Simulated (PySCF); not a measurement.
Species: C₆H₉O₃ (doublet state).
Geometry (GFN2-xTB, Å), atoms numbered from 1 in this order:
```
atom  x, y, z in Å
C1    -3.331    1.024    0.638
C2    -2.935    0.765   -0.644
C3    -1.670    0.346   -1.017
O4    -0.700    0.141   -0.089
C5     0.578   -0.189   -0.580
C6     1.478   -0.473    0.617
C7     2.905   -0.714    0.201
O8     3.326   -0.667   -0.922
O9     3.680   -0.994    1.254
H10   -2.645    0.905    1.456
H11   -4.329    1.351    0.859
H12   -3.643    0.891   -1.452
H13   -1.412    0.161   -2.050
H14    0.992    0.643   -1.165
H15    0.527   -1.070   -1.235
H16    1.118   -1.344    1.167
H17    1.454    0.375    1.304
H18    4.597   -1.142    0.973
```

The hyperfine couplings belong to this conformer and change with its torsions.

Identity: `[CH2]/C=C\OCCC(=O)O` [radical].

Method: PySCF 2.14.0, UKS B3LYP, pcH-1 on C H O, non-relativistic, mean-field spin-orbit, GIAO. Geometry: GFN2-xTB, one conformer, isolated molecule. A GFN2-xTB geometry isn't a minimum of the functional, and hyperfine couplings can be far from their values at a DFT geometry. The SCF solution wasn't tested for stability. ⟨S²⟩ is 0.773 where a pure state has 0.75.

Question: What is the g tensor, term by term?

Answer: 
| Δg (ppm) | 1 | 2 | 3 |
| --- | --- | --- | --- |
| relativistic mass correction | -168 | -168 | -168 |
| gauge correction | -1 | 40 | 38 |
| orbital Zeeman/spin–orbit | -14 | 822 | 1539 |
| total | -183 | 694 | 1409 |

So g = 2.00214, 2.00301, 2.00373 and g_iso = 2.00296; the tensor is rhombic: the two nearest values differ by 45 % of g3 − g1. Axes: g3 points within 7° of the C2–C3 bond.

Question: What effective moment and Curie constant follow for a powder?

Answer: With the mean of g² = 4.0118 and S(S+1) = 0.75: μ_eff = √(⟨g²⟩S(S+1)) = 1.735 μB and χT = 0.12505·⟨g²⟩·S(S+1) = 0.376 cm³ K/mol (cgs; spin-Hamiltonian part alone).

Question: What are the electron Larmor frequencies g μB B/h along the three axes at 350 mT?

Answer: 9.8078, 9.8121, 9.8156 GHz for g1, g2 and g3, a range of 7.8 MHz.

Question: At 9.328 GHz, how far is the centre of the isotropic spectrum from where a free electron (g = 2.002319) resonates?

Answer: B = hν/(g μB) with μB/h = 13.99624 MHz/mT gives 332.85 mT for the free electron and 332.74 mT at g_iso, 0.11 mT lower.

Question: In a frozen sample, at which fields do the three g values resonate at 9.5, 34, 94 and 263 GHz (hyperfine left aside), and which band first spreads them over more than twice a line width of 0.5 mT?

Answer: 
| band | GHz | B(g3) mT | B(g2) mT | B(g1) mT | spread mT |
| --- | --- | --- | --- | --- | --- |
| X | 9.5 | 338.75 | 338.87 | 339.01 | 0.27 |
| Q | 34.0 | 1212.35 | 1212.78 | 1213.32 | 0.96 |
| W | 94.0 | 3351.80 | 3352.99 | 3354.46 | 2.66 |
| J | 263.0 | 9377.90 | 9381.24 | 9385.35 | 7.45 |

The spread grows in proportion to the frequency. W band is the first where it exceeds 1.0 mT.

Largest spin populations (Mulliken): C1 (+0.64), C3 (+0.59), C2 (-0.24) and O4 (+0.08). The positive populations add up to 1.34 and the negative ones to -0.34, together 2S = 1. The angles at C1 add up to 360.0°, so it is planar.

The HOMO–LUMO gaps are 4.52 eV among the α and 5.43 eV among the β orbitals.

The run took 1.8 min (with the writing of density and orbital grids) on one thread of an Arm Neoverse V1, shared host with 32 logical CPUs at a one-minute load of 49, and the process peaked at 1.1 GiB of memory.
